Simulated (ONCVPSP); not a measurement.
# Building the ONCV potential for nitrogen (PBE, scalar-relativistic).

* Element: nitrogen (N)
* Generator: ONCVPSP 4.0.1
* Type: optimised norm-conserving Vanderbilt (ONCV)
* Functional: PBE
* Relativity: scalar-relativistic
* Frozen core: [He]
* Valence charge: 5
* Reference configuration: 2s2 2p1 (charge +2)
* Partial waves: 2s: rc 0.95 bohr, ncon 4, nbas 7, qcut 7.4 1/bohr, 2 projectors, debl 2.8 Ha; 2p: rc 2.20 bohr, ncon 4, nbas 7, qcut 7.5 1/bohr, 2 projectors, debl 2.9 Ha; d scattering state at 0.47 Ha: rc 2.15 bohr, ncon 4, nbas 9, qcut 5.4 1/bohr, 1 projector
* Local potential: polynomial inside 0.75 bohr (lpopt 5, dvloc0 0 Ha)
* Core correction: Teter function, fcfact 3.75, rcfact 1.45

In the p channel the program set the typed energies aside and used -1.379, 0.050 Ha. In the d channel the program set the typed energies aside and used 0.050 Ha.

All-electron outer shells of the reference configuration (PBE, scalar-relativistic, ld1.x):

| shell | level (eV) | outermost node (bohr) | outermost maximum (bohr) |
| --- | --- | --- | --- |
| 1s | -423.87 | – | 0.15 |
| 2s | -49.16 | 0.32 | 0.96 |
| 2p | -37.51 | – | 0.86 |

**Question.** Does the generator finish with these settings?

**Answer.** Yes, a potential is produced and its reference levels are reproduced.

**Question.** Estimate the cutoffs (Ha) at which the residual kinetic energy of the hardest occupied pseudo-wave falls to 1 and 0.1 mHa per electron.

**Answer.** 31 Ha and 114 Ha.

**Question.** Does the potential have ghost states?

**Answer.** No bound ghost flagged but for a GHOST(-) flag that falls on a real empty level of the atom; GHOST(+) flagged for d at 73.9 eV.

**Question.** Which valence shell sets the plane-wave cutoff?

**Answer.** 2s: 31 Ha for 1 mHa per electron, against 17 Ha for 2p.

**Question.** Tests: 2s2 2p3; 2s2 2p2; 2s2 2p0; 2s1 2p3. Which has the largest error in its energy relative to the reference configuration, and how large is it?

**Answer.** 2s2 2p3, with +607 meV (all-electron minus pseudo) on -42.44 eV.

Timing: the ONCVPSP run behind this needed 3.9 s (wall time) on one thread (processor not recorded).
